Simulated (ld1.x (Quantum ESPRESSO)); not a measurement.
Cutoff test, neptunium, TM semilocal

```
Element                 : Np
Generator               : ld1.x (Quantum ESPRESSO) 7.5
Type                    : norm-conserving Troullier–Martins (semilocal form)
Functional              : PBEsol
Relativity              : scalar-relativistic
Frozen core             : [Xe] 4f14 5d10
Valence charge          : 15
Reference configuration : 5f4 6s2 6p6 6d1 7s1 7p0 (charge +1)
Partial waves           : 6s (bound): rc 1.55 bohr; 6d (bound): rc 3.10 bohr; 5f (bound): rc 1.20 bohr; 6p (bound): rc 2.75 bohr
Local potential         : the p channel
Core correction         : none
```

Occupied shells without a wave of their own: 7s. They enter only through the test configuration that unscreens the potential.

The pseudo-atom Hamiltonian at the reference potential is diagonalised in spherical Bessel functions j_l(qr) that vanish at 20 bohr, with q² up to the cutoff. All-electron valence levels (Ry): 6s -4.1313, 7s -0.6966, 6d -0.5828, 5f -0.7683, 6p -2.2199, 7p -0.3924.

Question: How do the lowest levels (Ry) of each channel move with the cutoff, and are there ghosts?

Answer:

| cutoff (Ry) | s #1 | s #2 | s #3 | d #1 | d #2 | f #1 | p #1 | p #2 | Σ f·Δε (mRy) |
| --- | --- | --- | --- | --- | --- | --- | --- | --- | --- |
| 8 | -3.4916 | -0.5927 | -0.1839 | -0.5759 | -0.1451 | -0.0846 | -2.2092 | -0.4014 | 4196.4 |
| 12 | -3.8441 | -0.6456 | -0.1964 | -0.5826 | -0.1463 | -0.0868 | -2.2182 | -0.4092 | 3368.8 |
| 21 | -4.0807 | -0.6951 | -0.2083 | -0.5827 | -0.1464 | -0.0944 | -2.2198 | -0.4095 | 2805.6 |
| 30 | -4.0857 | -0.6973 | -0.2089 | -0.5828 | -0.1464 | -0.1285 | -2.2199 | -0.4096 | 2656.5 |
| 40 | -4.1106 | -0.6999 | -0.2094 | -0.5828 | -0.1464 | -0.2414 | -2.2199 | -0.4096 | 2152.7 |
| 50 | -4.1266 | -0.7027 | -0.2100 | -0.5828 | -0.1464 | -0.4043 | -2.2199 | -0.4096 | 1466.0 |
| 70 | -4.1295 | -0.7035 | -0.2103 | -0.5828 | -0.1464 | -0.6240 | -2.2199 | -0.4096 | 580.5 |
| 90 | -4.1307 | -0.7036 | -0.2103 | -0.5828 | -0.1464 | -0.7237 | -2.2199 | -0.4096 | 179.6 |
| 110 | -4.1313 | -0.7037 | -0.2103 | -0.5828 | -0.1464 | -0.7592 | -2.2199 | -0.4096 | 36.2 |
| 160 | -4.1314 | -0.7037 | -0.2103 | -0.5828 | -0.1464 | -0.7681 | -2.2199 | -0.4096 | 0.3 |
| 200 | -4.1314 | -0.7037 | -0.2103 | -0.5828 | -0.1464 | -0.7681 | -2.2199 | -0.4096 | 0.2 |
| 400 | -4.1314 | -0.7037 | -0.2103 | -0.5828 | -0.1464 | -0.7682 | -2.2199 | -0.4096 | 0.0 |

Result: no extra level below or beside the all-electron valence levels (s, d, f, p tested); the semilocal form is local in each channel, so this says nothing of the separable form that plane-wave codes build from it; 10 mRy is reached at 140 Ry and 1 mRy at 160 Ry.

Run time: the run behind this took 3.9 s of wall time on one thread (processor not recorded).
